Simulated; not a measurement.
Geometry optimisation, RKS PBE-D4/STO-3G.

Input file:

```yaml
crystal:
  periodic: [false, false, false]
  atoms:
    - { symbol: B, position_ang: [-1.2357, 1.7708, 1.4035] }
    - { symbol: "N", position_ang: [-0.9641, 0.3866, 0.9455] }
    - { symbol: C, position_ang: [0.2979, 0.3707, 0.2436] }
    - { symbol: Al, position_ang: [0.8923, -1.4988, -0.2196] }
    - { symbol: "N", position_ang: [1.0878, -1.997, -2.0629] }
    - { symbol: H, position_ang: [-0.5983, 2.3754, 2.1843] }
    - { symbol: H, position_ang: [-2.2138, 2.3716, 0.976] }
    - { symbol: H, position_ang: [-1.6604, 0.1301, 0.2522] }
    - { symbol: H, position_ang: [0.2979, 0.9846, -0.6388] }
    - { symbol: H, position_ang: [1.1414, 0.7523, 0.9436] }
    - { symbol: H, position_ang: [0.9649, -2.6076, 0.9529] }
    - { symbol: H, position_ang: [0.225, -1.7375, -2.5351] }
    - { symbol: H, position_ang: [1.7855, -1.3358, -2.4305] }
basis:
  gaussian: { orbitals: STO-3G }
hamiltonian:
  xc: pbe
  dispersion: d4
relax:
  f_tol: 0.02
  max_steps: 40
scf:
  lower_state_search: "off"
output:
  orbitals: {}
```

Launched with:

```bash
$ dft run input.yaml --threads 1 --pin off --max-ram 2048MiB --backend cpu --events-out ev --progress --plain --runs-dir out
```

Question: Where does it end, and by what steps?

Answer: It did not converge within its limit. Limits of this set-up: minimal basis. After 39 steps the energy has fallen by 2.491 eV; H13 moved furthest, 1.65 Å.

```tsv
step	energy less start (eV)	largest force component (eV/Å)	accepted
0	0.0000	5.271	yes
2	-1.4126	0.930	yes
4	-1.6559	0.590	yes
6	-1.8413	1.271	yes
8	-2.0886	0.863	yes
10	-2.3550	0.869	yes
12	-2.4105	0.519	yes
14	-2.4704	0.055	yes
16	-2.4734	0.227	yes
18	-2.4776	0.076	yes
20	-2.4783	0.025	yes
22	-2.4789	0.030	yes
24	-2.4798	0.084	yes
26	-2.4806	0.134	yes
28	-2.4830	0.135	yes
30	-2.4843	0.177	yes
32	-2.4869	0.062	yes
34	-2.4879	0.065	yes
36	-2.4877	0.185	no
38	-2.4899	0.035	yes
39	-2.4907	0.025	yes
```

```xyz
13
Properties=species:S:1:pos:R:3
B -1.449 1.421 1.363
N -0.699 1.023 0.266
C 0.764 0.626 0.227
Al 0.979 -1.275 -0.120
N 0.493 -1.812 -1.696
H -0.925 1.500 2.413
H -2.590 1.664 1.207
H -1.150 0.943 -0.683
H 1.267 1.264 -0.535
H 1.183 0.916 1.211
H 1.483 -2.295 0.869
H 0.521 -2.800 -2.032
H 0.144 -1.211 -2.475
```

The run took 4.1 min on 1 CPU thread of a shared host.
